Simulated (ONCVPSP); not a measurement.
**Before and after: ONCV potential for Ra**

| Item | Value |
| --- | --- |
| Element | Ra |
| Generator | ONCVPSP 4.0.1 |
| Type | optimised norm-conserving Vanderbilt (ONCV) |
| Functional | LDA (Perdew-Zunger) |
| Relativity | scalar-relativistic |
| Frozen core | [Xe] 4f14 5d10 |
| Valence charge | 10 |
| Reference configuration | 6s2 6p6 7s2 |
| Partial waves | 6s+7s: rc 2.25 bohr, ncon 3, nbas 7, qcut 4.4 1/bohr, 2 projectors; 6p: rc 2.35 bohr, ncon 3, nbas 7, qcut 3.9 1/bohr, 3 projectors, debl 4 Ha; d scattering state at 0.06 Ha: rc 2.50 bohr, ncon 4, nbas 9, qcut 3.8 1/bohr, 2 projectors, debl 3.3 Ha |
| Local potential | polynomial inside 1.85 bohr (lpopt 5, dvloc0 0 Ha) |
| Core correction | Teter function, fcfact 3, rcfact 1.1 |

In the d channel the program set the typed energies aside and used 0.050, 3.350 Ha.

Change: core correction Teter function, fcfact 3, rcfact 1.78.

Cutoffs: the cutoffs (Ha) at which the residual kinetic energy of the hardest occupied pseudo-wave falls to 1 and 0.1 mHa per electron; they do not see the model core or the augmentation charge, which bear on the density cutoff. Errors are all-electron minus pseudo energies relative to the spin-unpolarised reference configuration.

**Question.** Predict the effect on cutoff, ghosts and configuration errors.

**Answer.** The potential gets neither clearly harder nor softer (7.8 Ha and 20 Ha → 7.8 Ha and 20 Ha); of the 4 tests that both files solve, the error grows in 3 and shrinks in 0 by more than 15 % and 0.3 meV (median size 1.4 → 5.6 meV); neither file shows a bound ghost. A model core, the more so a compact one, raises the density cutoff, which this test does not measure.

```tsv
quantity	base	changed
cutoff, loose	7.8 Ha	7.8 Ha
cutoff, tight	20 Ha	20 Ha
bound ghosts	none	none
GHOST(+) flags under 300 eV	s at 40.0 eV, p at 247.7 eV	s at 40.0 eV, p at 247.7 eV
error for 6s2 6p6 7s1, meV [ΔE 5.65 eV]	-1.0	-2.9
error for 6s2 6p6 7s0, meV [ΔE 16.00 eV]	-3.2	-21
error for 6s2 6p6 7s1.5, meV [ΔE 2.26 eV]	-0.4	-0.7
error for 6s2 6p6 7s0 7p2, meV [ΔE 5.08 eV]	+1.8	-8.4
s: phases at 2.28 bohr within 0.05 rad from the reference energy up to (Ha; the scan ends near 5)	1.1	1.1
p: phases at 2.38 bohr within 0.05 rad from the reference energy up to (Ha; the scan ends near 5)	to the end of the scan	to the end of the scan
d: phases at 2.54 bohr within 0.05 rad from the reference energy up to (Ha; the scan ends near 5)	4.9	4.9
rms error of d²Exc/dni dnj with the model core, mHa	3.52	1.41
```

Base: The cutoffs count occupied waves only; projector 3 of the p channel, the hardest unoccupied one, needs 34 Ha at the loose tolerance. Changed file: The cutoffs count occupied waves only; projector 3 of the p channel, the hardest unoccupied one, needs 34 Ha at the loose tolerance.

Timing: two timed runs behind this took 5.1 s of wall time each, on one thread (processor not recorded).
